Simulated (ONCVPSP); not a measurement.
Building the ONCV potential for Hg (Z = 80) (Wu-Cohen, scalar-relativistic).

Input for ONCVPSP 4.0.1:

```
# ATOM AND REFERENCE CONFIGURATION
# atsym  z   nc   nv     iexc    psfile
  Hg 80.00   10    4  -118130      upf
#
#   n    l    f
    1    0    2.00
    2    0    2.00
    2    1    6.00
    3    0    2.00
    3    1    6.00
    3    2   10.00
    4    0    2.00
    4    1    6.00
    4    2   10.00
    4    3   14.00
    5    0    2.00
    5    1    6.00
    5    2   10.00
    6    0    2.00
#
# PSEUDOPOTENTIAL AND OPTIMIZATION
# lmax
    2
#
#   l,   rc,      ep,       ncon, nbas, qcut
    0    1.70    0.00    5    8    6.80
    1    1.20    0.00    4    7    8.10
    2    1.40    0.00    3    7    7.40
#
# LOCAL POTENTIAL
# lloc, lpopt,  rc(5),   dvloc0
    4    5    0.95    0.00
#
# VANDERBILT-KLEINMAN-BYLANDER PROJECTORs
# l, nproj, debl
    0    2    3.30
    1    2    1.10
    2    2    0.50
#
# MODEL CORE CHARGE
# icmod, fcfact, rcfact
    1    0.60    0.00
#
# LOG DERIVATIVE ANALYSIS
# epsh1, epsh2, depsh
   -6.00    5.00    0.04
#
# OUTPUT GRID
# rlmax, drl
    6.00    0.01
#
# TEST CONFIGURATIONS
# ncnf
    4
# nvcnf
#   n    l    f
    4
    5    0    2.00
    5    1    6.00
    5    2   10.00
    6    0    1.00
#
    4
    5    0    2.00
    5    1    6.00
    5    2   10.00
    6    0    0.00
#
    4
    5    0    2.00
    5    1    6.00
    5    2    9.00
    6    0    0.00
#
    4
    5    0    2.00
    5    1    6.00
    5    2    8.00
    6    0    0.00
#
```

Command:

```bash
oncvpsp.x < Hg.dat > Hg.out
```

The program printed (shortened: citation, most of the input echo, consistency checks and plot data are left out):

```
ONCVPSP  (Optimized Norm-Conservinng Vanderbilt PSeudopotential)
scalar-relativistic version 4.0.1

#   n    l    f        energy (Ha)
    1    0    2.00    -3.0568569E+03
    2    0    2.00    -5.4175953E+02
    2    1    6.00    -4.6714384E+02
    3    0    2.00    -1.2855616E+02
    3    1    6.00    -1.0700284E+02
    3    2   10.00    -8.4334020E+01
    4    0    2.00    -2.8259497E+01
    4    1    6.00    -2.1194060E+01
    4    2   10.00    -1.2815225E+01
    4    3   14.00    -3.5264659E+00
    5    0    2.00    -4.3459055E+00
    5    1    6.00    -2.4452390E+00
    5    2   10.00    -3.6271058E-01
    6    0    2.00    -2.5265992E-01

Reference configufation results
  iterations    27
  all-electron total energy (Ha)   -1.96214291D+04

Begin loop to  construct optimized pseudo wave functions
and semi-local pseudopoentials for all angular momenta

Calculating optimized projector #   1

 for l=   0

    Fraction of norm inside rc  0.987557
    Optimizing pswf for qcut=   6.79 a_B^-1,  ecut=  23.08 Ha
    Residual kinetic energy error=  2.91D-04 Ha

    Energy error per electron        Cutoff
         Ha          eV             Ha
         0.01000     0.27211       15.05
         0.00100     0.02721       20.26
         0.00010     0.00272       46.43
         0.00001     0.00027       60.69

Calculating optimized projector #   2

 for l=   0

    Fraction of norm inside rc  0.131272
    Optimizing pswf for qcut=   6.79 a_B^-1,  ecut=  23.08 Ha
    Residual kinetic energy error=  3.07D-04 Ha

    Energy error per electron        Cutoff
         Ha          eV             Ha
         0.01000     0.27211       12.41
         0.00100     0.02721       20.07
         0.00010     0.00272       36.33
         0.00001     0.00027       69.35

WARNING wellstate: negative energy specified for n= 6 l=  1
WARNING scattering state with energy  0.25000000
WARNING will be used for the first projector

   Wellstate for l =  1  n =  6
     eigenvalue =   0.2500
     asymptotic potential =   0.7500
     half-point radius =  3.4090

Calculating optimized projector #   1

 for l=   1

    Fraction of norm inside rc  0.712673
    Optimizing pswf for qcut=   8.11 a_B^-1,  ecut=  32.92 Ha
    Residual kinetic energy error=  2.62D-03 Ha

    Energy error per electron        Cutoff
         Ha          eV             Ha
         0.01000     0.27211       27.04
         0.00100     0.02721       54.26
         0.00010     0.00272      100.11
         0.00001     0.00027      136.53

Calculating optimized projector #   2

 for l=   1

    Fraction of norm inside rc  0.055840
    Optimizing pswf for qcut=   8.11 a_B^-1,  ecut=  32.92 Ha
    Residual kinetic energy error=  6.79D-04 Ha

    Energy error per electron        Cutoff
         Ha          eV             Ha
         0.01000     0.27211       18.28
         0.00100     0.02721       31.41
         0.00010     0.00272       56.70
         0.00001     0.00027       98.76

   Wellstate for l =  2  n =  6
     eigenvalue =   0.1373
     asymptotic potential =   0.6373
     half-point radius = 12.9640

Calculating optimized projector #   1

 for l=   2

    Fraction of norm inside rc  0.515863
    Optimizing pswf for qcut=   7.39 a_B^-1,  ecut=  27.33 Ha
    Residual kinetic energy error=  2.38D-05 Ha

    Energy error per electron        Cutoff
         Ha          eV             Ha
         0.01000     0.27211       17.17
         0.00100     0.02721       21.70
         0.00010     0.00272       25.37
         0.00001     0.00027       32.19

Calculating optimized projector #   2

 for l=   2

    Fraction of norm inside rc  0.014527
    Optimizing pswf for qcut=   7.39 a_B^-1,  ecut=  27.33 Ha
    Residual kinetic energy error=  9.88D-07 Ha

    Energy error per electron        Cutoff
         Ha          eV             Ha
         0.01000     0.27211        9.01
         0.00100     0.02721       15.10
         0.00010     0.00272       19.98
         0.00001     0.00027       23.96

Construct Vanderbilt / Kleinmman-Bylander projectors

B matrix Hermiticity error, ll=   0
   1   2    7.8708E-04

  Orthonormal projector coefficients  1.9816E+01  3.1177E+00

B matrix Hermiticity error, ll=   1
   1   2    4.9855E-04

  Orthonormal projector coefficients  1.8316E+01  3.2462E+00

B matrix Hermiticity error, ll=   2
   1   2    2.3215E-05

  Orthonormal projector coefficients  9.2175E+00  9.5207E-01

Model core correction analysis
  based on d2Exc/dn_idn_j

d2excae - all-electron derivatives

   -2.905486D-02   -2.510408D-02   -1.323715D-02   -1.501845D-03
   -2.511971D-02   -2.440548D-02   -1.543528D-02   -1.516492D-03
   -1.334655D-02   -1.562633D-02   -1.330749D-02   -1.727499D-03
   -1.639864D-03   -1.825199D-03   -2.202003D-03   -7.410424D-04

d2excps - pseudofunction derivatives with no core correction

   -5.471016D-02   -3.315002D-02   -1.575406D-02   -3.903769D-03
   -3.316732D-02   -3.105849D-02   -1.818985D-02   -2.097072D-03
   -1.586475D-02   -1.838274D-02   -1.444229D-02   -1.924566D-03
   -4.044520D-03   -2.408593D-03   -2.403451D-03   -9.647368D-04

rms 2nd derivative error    7.388615E-03

Polynomial model core charge

d2excps - pseudofunction derivatives with core correction

   -2.345943D-02   -2.190303D-02   -1.225970D-02   -1.254830D-03
   -2.191854D-02   -2.441063D-02   -1.581838D-02   -1.314426D-03
   -1.236901D-02   -1.600938D-02   -1.351123D-02   -1.693328D-03
   -1.392803D-03   -1.623069D-03   -2.167829D-03   -7.212596D-04

rms 2nd derivative error    1.841458E-03

Pseudoatom total energy -155.526706

Diagnostic tests using Vanderbilt-Kleinman-Bylander pseudopotentials
  1 or more projectors used as specified by nproj input data

   l    rcore       rmatch      e in        delta e   norm test  slope test

   0   1.7015930   1.7532570  -4.3459055   0.0000027   1.0002868   1.0002530
   0   1.7015930   1.7532570  -0.2526599   0.0000017   1.0000519   1.0000465

   1   1.2027429   1.2392608  -2.4452390  -0.0000343   1.0002379   1.0002747
   1   1.2027429   1.2392608   0.2500000   0.0000079   1.0006100   1.0006100

   2   1.4051423   1.4478054  -0.3627106   0.0000068   1.0001307   1.0001650
   2   1.4051423   1.4478054   0.1372894   0.0000178   1.0002801   1.0002801

 Testing for bound ghosts
   n   l    E NL Schr. Eq   E Basis Diag.   E Cutoff

   1   0       -4.345903       -4.345902     91.85
   2   0       -0.252658       -0.229278     91.85

   2   1       -2.445273       -2.445114    153.89

   3   2       -0.362704       -0.356698    130.51

 Testing for highly-localized positive-energy ghosts
       l    <radius>/rc     E Basis Diag.   E Cutoff

       0        0.196696        1.149742     91.85  WARNING - GHOST(+)

       1        0.897707       13.410053    153.89  WARNING - GHOST(+)

Test configuration 0

   n   l     f        eae           eps        diff
   1   0  2.0000-3056.85691684
   2   0  2.0000 -541.75952872
   2   1  6.0000 -467.14384300
   3   0  2.0000 -128.55616240
   3   1  6.0000 -107.00284178
   3   2 10.0000  -84.33401960
   4   0  2.0000  -28.25949746
   4   1  6.0000  -21.19405981
   4   2 10.0000  -12.81522454
   4   3 14.0000   -3.52646594
   5   0  2.0000   -4.34590553   -4.34590281    2.72D-06
   5   1  6.0000   -2.44523900   -2.44527330   -3.43D-05
   5   2 10.0000   -0.36271058   -0.36270376    6.82D-06
   6   0  2.0000   -0.25265992   -0.25265818    1.74D-06

    Total energies and differences
      AE_ref= -1.96214291D+04  AE_tst= -1.96214291D+04  dif=  0.00D+00
      PS_ref= -1.55526706D+02  PS_tst= -1.55526706D+02  dif=  1.99D-13
      PSP excitation error= -1.99D-13

Test configuration 1

   n   l     f        eae           eps        diff
   1   0  2.0000-3057.19179480
   2   0  2.0000 -542.09176116
   2   1  6.0000 -467.47612840
   3   0  2.0000 -128.88896348
   3   1  6.0000 -107.33564895
   3   2 10.0000  -84.66659574
   4   0  2.0000  -28.59271428
   4   1  6.0000  -21.52726898
   4   2 10.0000  -13.14835329
   4   3 14.0000   -3.85964473
   5   0  2.0000   -4.68024161   -4.68212916   -1.89D-03
   5   1  6.0000   -2.78077994   -2.78114020   -3.60D-04
   5   2 10.0000   -0.69374597   -0.69364445    1.02D-04
   6   0  1.0000   -0.54298772   -0.54318171   -1.94D-04

    Total energies and differences
      AE_ref= -1.96214291D+04  AE_tst= -1.96210339D+04  dif=  3.95D-01
      PS_ref= -1.55526706D+02  PS_tst= -1.55131337D+02  dif=  3.95D-01
      PSP excitation error= -2.23D-04

Test configuration 2

   n   l     f        eae           eps        diff
   1   0  2.0000-3057.56690576
   2   0  2.0000 -542.46321768
   2   1  6.0000 -467.84766564
   3   0  2.0000 -129.26091295
   3   1  6.0000 -107.70760513
   3   2 10.0000  -85.03827756
   4   0  2.0000  -28.96500754
   4   1  6.0000  -21.89952667
   4   2 10.0000  -13.52047488
   4   3 14.0000   -4.23174906
   5   0  2.0000   -5.05291266   -5.05787188   -4.96D-03
   5   1  6.0000   -3.15423969   -3.15527090   -1.03D-03
   5   2 10.0000   -1.05908032   -1.05899213    8.82D-05

    Total energies and differences
      AE_ref= -1.96214291D+04  AE_tst= -1.96203350D+04  dif=  1.09D+00
      PS_ref= -1.55526706D+02  PS_tst= -1.54431779D+02  dif=  1.09D+00
      PSP excitation error= -8.71D-04

Test configuration 3

   n   l     f        eae           eps        diff
   1   0  2.0000-3058.13212593
   2   0  2.0000 -543.03021097
   2   1  6.0000 -468.41465960
   3   0  2.0000 -129.82546448
   3   1  6.0000 -108.27213977
   3   2 10.0000  -85.60328660
   4   0  2.0000  -29.52776085
   4   1  6.0000  -22.46211579
   4   2 10.0000  -14.08294045
   4   3 14.0000   -4.79347903
   5   0  2.0000   -5.60496208   -5.61033562   -5.37D-03
   5   1  6.0000   -3.69677315   -3.69801183   -1.24D-03
   5   2  9.0000   -1.56243649   -1.56249997   -6.35D-05

    Total energies and differences
      AE_ref= -1.96214291D+04  AE_tst= -1.96190281D+04  dif=  2.40D+00
      PS_ref= -1.55526706D+02  PS_tst= -1.53124531D+02  dif=  2.40D+00
      PSP excitation error= -1.17D-03

Test configuration 4

   n   l     f        eae           eps        diff
   1   0  2.0000-3058.75086522
   2   0  2.0000 -543.65103800
   2   1  6.0000 -469.03553875
   3   0  2.0000 -130.44217999
   3   1  6.0000 -108.88883088
   3   2 10.0000  -86.22071892
   4   0  2.0000  -30.14134473
   4   1  6.0000  -23.07539878
   4   2 10.0000  -14.69596667
   4   3 14.0000   -5.40531356
   5   0  2.0000   -6.20193131   -6.20841590   -6.48D-03
   5   1  6.0000   -4.28132381   -4.28300491   -1.68D-03
   5   2  8.0000   -2.10436484   -2.10471926   -3.54D-04

    Total energies and differences
      AE_ref= -1.96214291D+04  AE_tst= -1.96171982D+04  dif=  4.23D+00
      PS_ref= -1.55526706D+02  PS_tst= -1.51293902D+02  dif=  4.23D+00
      PSP excitation error= -1.90D-03
```

The run took about 3.5 s on one core of a shared server CPU.
